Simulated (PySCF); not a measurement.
Ionisation energy of Pu⁵⁵⁺ by level of theory

Pu⁵⁵⁺ [Kr] 4d3 (4F) → Pu⁵⁶⁺ [Kr] 4d2 (3F), as a difference of total energies. Computed with PySCF 2.14 in an even-tempered Gaussian basis (18 s from 7.7 bohr⁻², ratio 2.5; 14 p from 10 bohr⁻², ratio 2.5; 8 d from 10 bohr⁻², ratio 2.5; 4 f from 43 bohr⁻², ratio 2.7; 3 g from 64 bohr⁻², ratio 2.7), with scalar relativity by spin-free X2C-1e. Correlated levels: outer shells: [Ar] 3d10 frozen; virtual orbitals above 40 to 60 times the deepest correlated orbital energy dropped. The calculations carry no spin-orbit coupling.

```tsv
method	ionisation energy (eV)
UHF	3335.3
LDA	3336.7
PBE	3336.8
PBE0	3336.9
r2SCAN	3337.4
MP2 (outer shells)	3335.1
SCS-MP2 (outer shells)	3335.0
```

Spin-orbit coupling is strong in these open shells (close to jj coupling). The scalar numbers leave it out and a first-order estimate fails, so it can dominate the gap to the real levels.

Breit and QED terms and the two-electron picture change are absent.

For comparison: 3366 ± 5 eV (theoretical estimate listed by NIST; NIST Atomic Spectra Database, ionization energies).
